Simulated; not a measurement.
Nudged elastic band run: BBrH$_{4}$O

Input:

```yaml
crystal:
  periodic: [false, false, false]
  atoms:
    - { symbol: B, position_ang: [-0.118804, -0.531879, -0.043209] }
    - { symbol: O, position_ang: [-0.433041, 0.210917, 1.056198] }
    - { symbol: H, position_ang: [-1.128691, -0.184656, 1.614573] }
    - { symbol: H, position_ang: [0.740581, -0.079738, -0.771035] }
    - { symbol: H, position_ang: [-0.692111, -1.588608, -0.249066] }
    - { symbol: Br, position_ang: [0.666572, 3.278375, 1.955795] }
    - { symbol: H, position_ang: [0.213796, 1.95129, 1.576544] }
basis:
  gaussian: { orbitals: def2-SVP }
hamiltonian:
  xc: pbe
neb:
  order_check: false
  images: 5
  f_tol: 0.03
  max_iterations: 60
  final_atoms:
    - { symbol: B, position_ang: [-0.01300105, 0.35013994, 0.04909688] }
    - { symbol: O, position_ang: [-0.13836386, -0.12838179, 1.62804554] }
    - { symbol: H, position_ang: [-1.01065394, 0.20998613, 1.9322548] }
    - { symbol: H, position_ang: [1.1258699, 0.05461285, -0.25738872] }
    - { symbol: H, position_ang: [-0.9394624, -0.21227799, -0.50223476] }
    - { symbol: Br, position_ang: [-0.28570432, 2.35377309, 0.17312034] }
    - { symbol: H, position_ang: [0.50961767, 0.42784877, 2.11690592] }
  initial_path:
    images:
      - { positions_ang: [[-0.118804, -0.531879, -0.043209], [-0.433041, 0.210917, 1.056198], [-1.128691, -0.184656, 1.614573], [0.740581, -0.079738, -0.771035], [-0.692111, -1.588608, -0.249066], [0.666572, 3.278375, 1.955795], [0.213796, 1.95129, 1.576544]] }
      - { positions_ang: [[-0.05822402, -0.37703412, -0.0097193], [-0.32355935, 0.17300149, 1.30464109], [-1.10116642, -0.17182213, 1.76777771], [0.87548088, -0.09615816, -0.65846847], [-0.76345211, -1.0980469, -0.37654628], [0.48768875, 2.92203869, 1.50170203], [0.13153427, 1.70372213, 1.61041323]] }
      - { positions_ang: [[0.00235595, -0.22218924, 0.0237704], [-0.21407769, 0.13508598, 1.55308417], [-1.07364185, -0.15898826, 1.92098241], [1.01038076, -0.11257831, -0.54590194], [-0.83479321, -0.60748581, -0.50402656], [0.3088055, 2.56570238, 1.04760907], [0.04927255, 1.45615427, 1.64428245]] }
      - { positions_ang: [[0.06293593, -0.06734436, 0.0572601], [-0.10459604, 0.09717047, 1.80152726], [-1.04611727, -0.14615439, 2.07418712], [1.14528063, -0.12899847, -0.43333542], [-0.90613432, -0.11692471, -0.63150684], [0.12992225, 2.20936607, 0.5935161], [-0.03298918, 1.2085864, 1.67815168]] }
      - { positions_ang: [[0.0376236, 0.07181707, 0.05453903], [-0.11585198, 0.02198638, 1.74370002], [-1.03429616, -0.02744089, 2.02687634], [1.13881039, -0.0677947, -0.37468652], [-0.91724368, -0.14870913, -0.58841614], [-0.00861994, 2.25750174, 0.45338418], [0.14787977, 0.94834052, 1.82440309]] }
      - { positions_ang: [[0.01231127, 0.2109785, 0.05181795], [-0.12710792, -0.0531977, 1.68587278], [-1.02247505, 0.09127262, 1.97956557], [1.13234015, -0.00659092, -0.31603762], [-0.92835304, -0.18049356, -0.54532545], [-0.14716213, 2.30563742, 0.31325226], [0.32874872, 0.68809465, 1.97065451]] }
      - { positions_ang: [[-0.01300105, 0.35013994, 0.04909688], [-0.13836386, -0.12838179, 1.62804554], [-1.01065394, 0.20998613, 1.9322548], [1.1258699, 0.05461285, -0.25738872], [-0.9394624, -0.21227799, -0.50223476], [-0.28570432, 2.35377309, 0.17312034], [0.50961767, 0.42784877, 2.11690592]] }
```

Run as:

```bash
$ dft run input.yaml --threads 1 --pin off --max-ram 2048MiB --backend cpu --events-out ev --progress --plain --runs-dir out
```

Output, in part (warnings, iteration lines, the closing report on the highest movable image, with atoms numbered from 0):

```
NEB end point (image 0): max|allowed force component| = 1.900e-2 eV/Å (the criterion of neb.relax_end_points is 1.000e-2)
NEB end point (image 6): max|allowed force component| = 1.464e-2 eV/Å (the criterion of neb.relax_end_points is 1.000e-2)
NEB iter   1: max|band force component| = 7.978e0 eV/Å  barrier→ = 2.5102 eV  barrier← = 2.4316 eV  Δτ_max = 0.1979 Å  (171 SCF iters)
NEB iter   2: max|band force component| = 2.995e0 eV/Å  barrier→ = 0.9031 eV  barrier← = 0.8245 eV  Δτ_max = 0.1986 Å  (164 SCF iters)
NEB iter   3: max|band force component| = 1.220e0 eV/Å  barrier→ = 0.8530 eV  barrier← = 0.7744 eV  Δτ_max = 0.1966 Å  (145 SCF iters)
NEB iter   4: max|band force component| = 2.066e0 eV/Å  barrier→ = 0.7838 eV  barrier← = 0.7052 eV  Δτ_max = 0.0989 Å  (144 SCF iters)
NEB iter   5: max|band force component| = 1.529e0 eV/Å  barrier→ = 0.6776 eV  barrier← = 0.5990 eV  Δτ_max = 0.0487 Å  (137 SCF iters)
NEB iter   6: max|band force component| = 1.324e0 eV/Å  barrier→ = 0.6952 eV  barrier← = 0.6166 eV  Δτ_max = 0.1014 Å  (136 SCF iters)
NEB iter   7: max|band force component| = 9.361e-1 eV/Å  barrier→ = 0.6244 eV  barrier← = 0.5458 eV  Δτ_max = 0.0995 Å  (144 SCF iters)
NEB iter   8: max|band force component| = 8.158e-1 eV/Å  barrier→ = 0.6763 eV  barrier← = 0.5976 eV  Δτ_max = 0.0644 Å  (137 SCF iters)
NEB iter   9: max|band force component| = 4.846e-1 eV/Å  barrier→ = 0.6710 eV  barrier← = 0.5923 eV  CI = image 4  Δτ_max = 0.1009 Å  (134 SCF iters)
NEB iter  10: max|band force component| = 6.809e-1 eV/Å  barrier→ = 0.6844 eV  barrier← = 0.6058 eV  CI = image 4  Δτ_max = 0.0502 Å  (135 SCF iters)
NEB iter  11: max|band force component| = 7.172e-1 eV/Å  barrier→ = 0.6585 eV  barrier← = 0.5799 eV  CI = image 4  Δτ_max = 0.0250 Å  (136 SCF iters)
NEB iter  12: max|band force component| = 2.142e-1 eV/Å  barrier→ = 0.6489 eV  barrier← = 0.5702 eV  CI = image 4  Δτ_max = 0.0306 Å  (127 SCF iters)
NEB iter  13: max|band force component| = 1.128e-1 eV/Å  barrier→ = 0.6470 eV  barrier← = 0.5684 eV  CI = image 4  Δτ_max = 0.0500 Å  (131 SCF iters)
NEB iter  14: max|band force component| = 2.908e-2 eV/Å  barrier→ = 0.6461 eV  barrier← = 0.5675 eV  CI = image 4  Δτ_max = 0.0000 Å  (254 SCF iters)
Total energy: -72810.41758718 eV, -2675.7334936554 hartree
Atom 0 at     0.016213     0.038083     0.173132 Å, force    -0.004496    -0.011223    -0.016424 eV/Å
Atom 1 at    -0.067815    -0.100492     1.648225 Å, force     0.019275    -0.002081     0.010664 eV/Å
Atom 2 at    -0.992436    -0.251378     1.925747 Å, force    -0.011885     0.007909     0.001240 eV/Å
Atom 3 at     1.124507    -0.140203    -0.272639 Å, force     0.005805     0.006866     0.006939 eV/Å
Atom 4 at    -1.002715    -0.159671    -0.455415 Å, force    -0.003046     0.007453     0.004664 eV/Å
Atom 5 at     0.101742     2.440945     0.507965 Å, force    -0.001341     0.007222    -0.004416 eV/Å
Atom 6 at     0.068807     1.228416     1.612786 Å, force    -0.004312    -0.016147    -0.002666 eV/Å
Dipole moment:    -0.327830    -0.241773     0.347141 e Å
```

The run converged. A vibrational analysis at the climbing image gives one clearly imaginary mode, 815i cm⁻¹: a first-order saddle point. The orbitals stay closed-shell, which can raise the energy where a bond breaks towards radicals; this wasn't checked here.

Final band (atoms are numbered from 1 in the order of the input):

| image | path coordinate (Å) | energy (kcal/mol) | Br6–H7 (Å) | B1–Br6 (Å) | O2–H7 (Å) |
| --- | --- | --- | --- | --- | --- |
| 0 | 0.00 | 0.0 | 1.45 | 4.37 | 1.93 |
| 1 | 0.80 | 0.5 | 1.45 | 4.10 | 1.94 |
| 2 | 1.59 | 1.6 | 1.45 | 3.77 | 2.06 |
| 3 | 2.39 | 3.7 | 1.45 | 3.17 | 2.02 |
| 4 | 3.19 | 14.9 | 1.64 | 2.43 | 1.34 |
| 5 | 3.95 | 2.2 | 2.42 | 2.04 | 0.99 |
| 6 | 4.71 | 1.8 | 2.85 | 2.03 | 0.98 |

The run took 3.6 min on 1 thread of Arm Neoverse N1 (shared host), peak memory 0.15 GiB.
